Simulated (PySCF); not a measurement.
Species: GeH2Me(NMeEt), C4H13GeN.
Bonds: Ge1–C4, Ge1–N8, N8–C9, N8–C10, C10–C11. Hydrogens: H2, H3 on Ge1; H5, H6, H7 on C4; H12, H13, H14 on C9; H15, H16 on C10; H17, H18, H19 on C11.

Computed by this run: PBE0-D3(BJ)/def2-SVP geometry optimisation, gas phase (PySCF 2.14.0); density fitting, grid level 1; the optimiser is geomeTRIC in internal coordinates, started from a GFN2-xTB structure with every atom displaced at random (about 0.03 Å).

Geometry at step 0:
```
atom  x, y, z in Å
Ge1     0.7699    1.1762    0.2818
H2      1.3131    0.9868    1.6327
H3      1.7880    1.4057   -0.7265
C4     -0.3600    2.8398    0.3446
H5     -1.1784    2.7412    1.1430
H6     -1.0267    2.9562   -0.5800
H7      0.1603    3.7262    0.5070
N8     -0.2061   -0.1237   -0.4434
C9     -1.5393   -0.4619    0.2107
C10     0.4438   -1.2811   -0.9553
C11     1.0071   -2.2495    0.0721
H12    -2.1239   -1.0082   -0.5641
H13    -1.5410   -1.0758    1.0192
H14    -2.1023    0.4481    0.4475
H15    -0.2488   -1.8482   -1.6452
H16     1.2675   -0.8358   -1.5745
H17     1.5897   -3.0004   -0.4607
H18     1.6848   -1.6870    0.7251
H19     0.2393   -2.7152    0.6505
```

Problem. Give the atomic forces at this geometry.

Solution. 
```json
{"atom": "Ge1", "Fx (eV/Å)": "-1.597", "Fy (eV/Å)": "2.443", "Fz (eV/Å)": "-0.059"}
{"atom": "H2", "Fx (eV/Å)": "0.632", "Fy (eV/Å)": "-0.379", "Fz (eV/Å)": "1.439"}
{"atom": "H3", "Fx (eV/Å)": "1.590", "Fy (eV/Å)": "0.212", "Fz (eV/Å)": "-1.121"}
{"atom": "C4", "Fx (eV/Å)": "-3.353", "Fy (eV/Å)": "-2.688", "Fz (eV/Å)": "-0.412"}
{"atom": "H5", "Fx (eV/Å)": "1.217", "Fy (eV/Å)": "0.122", "Fz (eV/Å)": "-0.539"}
{"atom": "H6", "Fx (eV/Å)": "1.191", "Fy (eV/Å)": "-0.212", "Fz (eV/Å)": "0.697"}
{"atom": "H7", "Fx (eV/Å)": "1.311", "Fy (eV/Å)": "1.906", "Fz (eV/Å)": "0.394"}
{"atom": "N8", "Fx (eV/Å)": "-3.517", "Fy (eV/Å)": "-1.392", "Fz (eV/Å)": "1.351"}
{"atom": "C9", "Fx (eV/Å)": "0.810", "Fy (eV/Å)": "2.283", "Fz (eV/Å)": "-4.521"}
{"atom": "C10", "Fx (eV/Å)": "0.479", "Fy (eV/Å)": "-0.041", "Fz (eV/Å)": "-1.056"}
{"atom": "C11", "Fx (eV/Å)": "0.814", "Fy (eV/Å)": "0.913", "Fz (eV/Å)": "-0.923"}
{"atom": "H12", "Fx (eV/Å)": "0.031", "Fy (eV/Å)": "0.256", "Fz (eV/Å)": "0.165"}
{"atom": "H13", "Fx (eV/Å)": "0.545", "Fy (eV/Å)": "-2.135", "Fz (eV/Å)": "3.189"}
{"atom": "H14", "Fx (eV/Å)": "0.075", "Fy (eV/Å)": "0.164", "Fz (eV/Å)": "0.030"}
{"atom": "H15", "Fx (eV/Å)": "0.409", "Fy (eV/Å)": "0.504", "Fz (eV/Å)": "0.288"}
{"atom": "H16", "Fx (eV/Å)": "-0.196", "Fy (eV/Å)": "-0.815", "Fz (eV/Å)": "0.061"}
{"atom": "H17", "Fx (eV/Å)": "0.187", "Fy (eV/Å)": "-0.456", "Fz (eV/Å)": "0.048"}
{"atom": "H18", "Fx (eV/Å)": "0.127", "Fy (eV/Å)": "-0.140", "Fz (eV/Å)": "0.301"}
{"atom": "H19", "Fx (eV/Å)": "-0.756", "Fy (eV/Å)": "-0.547", "Fz (eV/Å)": "0.668"}
```

The largest, 5.13 eV/Å, acts on C9; the rms over all components is 1.370 eV/Å. The forces sum to zero within rounding, as they must for an isolated molecule in no field.

Problem. Give the force on C9 in Eh/bohr and in nN.

Solution. 5.129 eV/Å ÷ 51.422 = 0.09974 Eh/bohr, and 5.129 eV/Å × 1.602 = 8.22 nN.

Problem. How far is this geometry from the end of the optimisation?

Solution. 0.871 eV above it, and 0.081 Å rms away after alignment. The bonds farthest from their final lengths, with half the difference of the two atoms' forces along the bond (positive lengthens):

```
  bond  now (Å)  final (Å)  force along bond (eV/Å)
C9–H13    1.015      1.110                    +4.41
Ge1–H3    1.451      1.542                    +1.31
Ge1–H2    1.468      1.555                    +1.28
 N8–C9    1.523      1.440                    -3.56
Ge1–C4    2.012      1.948                    -1.63
Ge1–N8    1.780      1.842                    +1.64
```

The angle farthest from its final value is H5–C4–H6, 98.9° against 108.9°.

Of the 6 listed bonds off by 0.010 Å or more, this force points towards the final length in 6.

What follows is the cost of the whole optimisation. The run took 3.4 min wall on one thread, AMD EPYC (x86_64), no GPU (shared host), and the process peaked at 0.69 GiB of memory.
